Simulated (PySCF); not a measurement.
Compound: C₅H₃F₃N₂O.
Structure used (PBE0-D3(BJ)/def2-SVP), in Å, numbered top down from 1:
```
atom  x, y, z in Å
N1     1.6107   -1.4786    0.3436
C2     1.6594   -0.2381    0.0808
C3     0.4463    0.5563   -0.1001
C4     0.3539    1.9548   -0.3602
N5    -0.8845    2.3542   -0.4594
O6    -1.6479    1.2451   -0.2718
C7    -0.8745    0.1862   -0.0622
C8    -1.5758   -1.1300    0.1660
F9    -1.1905   -2.0334   -0.7246
F10   -1.3203   -1.5987    1.3815
F11   -2.8911   -0.9704    0.0509
H12    2.5520   -1.8670    0.4365
H13    2.5990    0.3350   -0.0287
H14    1.1621    2.6776   -0.4756
```

Computed with PBE0-D3(BJ)/def2-SVP geometry optimisation, gas phase in PySCF 2.14.0.

Take the most abundant isotopes and a rigid rotor. The values belong to one conformer with, in the numbering `[H]/[N:1]=[CH:2]/[c:3]1[cH:4][n:5][o:6][c:7]1[C:8]([F:9])([F:10])[F:11]`, N1–C2–C3–C4 178°.

Task: What are A, B and C (MHz)?

Result: Ia = 338.50, Ib = 429.37, Ic = 679.66 u·Å²; 505379 MHz·u·Å²/I gives A = 1493, B = 1177, C = 743.6 MHz.

Task: What kind of rotor is it?

Result: An asymmetric top: κ = (2 × 1177 − 1493 − 743.6)/(1493 − 743.6) = 0.16.

Task: What does the inertial defect say?

Result: Not planar: Δ = Ic − Ia − Ib = -88.21 u·Å². For a rigid frame Δ = −2 Σ m c², so Σ m c² = 44.11 u·Å² lies off the ab plane: 0.00 from hydrogen and 44.10 from heavier atoms. The atom farthest from that plane is 1.10 Å away.

Task: Give the other two planar moments, Paa and Pbb, and the rms extents of the mass along the axes.

Result: Paa = Σ m a² = (Ib + Ic − Ia)/2 = 385.26 and Pbb = Σ m b² = (Ia + Ic − Ib)/2 = 294.40 u·Å². With the mass M = 164.02 u, the rms extents √(P/M) along a, b and c are 1.53, 1.34, 0.52 Å.

Task: Which lines would a microwave search look for?

Result: The dipole components are |μa| = 2.88 D, |μb| = 2.90 D, |μc| = 0.07 D. The squared components, which scale the intensities, stand as 0.98 : 1.00 : 0.00 (a : b : c). Some lines, for components of 0.1 D or more:

```
type  branch         J(Ka,Kc)    MHz  lower level (cm⁻¹)
   a       Q  4(3,1) ← 4(3,2)    535               0.815
   b       Q  1(1,0) ← 1(0,1)    749               0.064
   b       Q  2(2,0) ← 2(1,1)   1186               0.232
   a       Q  2(1,1) ← 2(1,2)   1300               0.188
   a       Q  5(3,2) ← 5(3,3)   1466               1.144
   b       Q  4(3,1) ← 4(2,2)   1790               0.773
   b       Q  5(3,2) ← 5(2,3)   2117               1.122
   b       Q  2(2,1) ← 2(1,2)   2248               0.188
   a       R  2(0,2) ← 1(0,1)   3603               0.064
   b       Q  4(1,3) ← 4(0,4)   3806               0.572
   a       Q  5(1,4) ← 5(1,5)   5026               0.839
   a       R  3(1,2) ← 2(1,1)   6191               0.232
   a       R  4(1,3) ← 3(1,2)   7804               0.438
   a       R  4(3,2) ← 3(3,1)   7990               0.548
   b       R  5(1,5) ← 4(0,4)   8011               0.572
   b       R  3(3,0) ← 2(2,1)   8647               0.263
   b       R  5(3,3) ← 4(2,2)  11118               0.773
   b       R  4(4,1) ← 3(3,0)  11389               0.552
   b       R  4(4,0) ← 3(3,1)  11520               0.548
```

No frequency check. These are rigid-rotor constants of the computed structure; measured ground-state constants (B0) also hold zero-point vibration. Quadrupole hyperfine structure (14N) is left out.

On one thread of an Arm Neoverse V2, no GPU, shared host, this took 2.6 min. That covers the optimisation of the geometry.
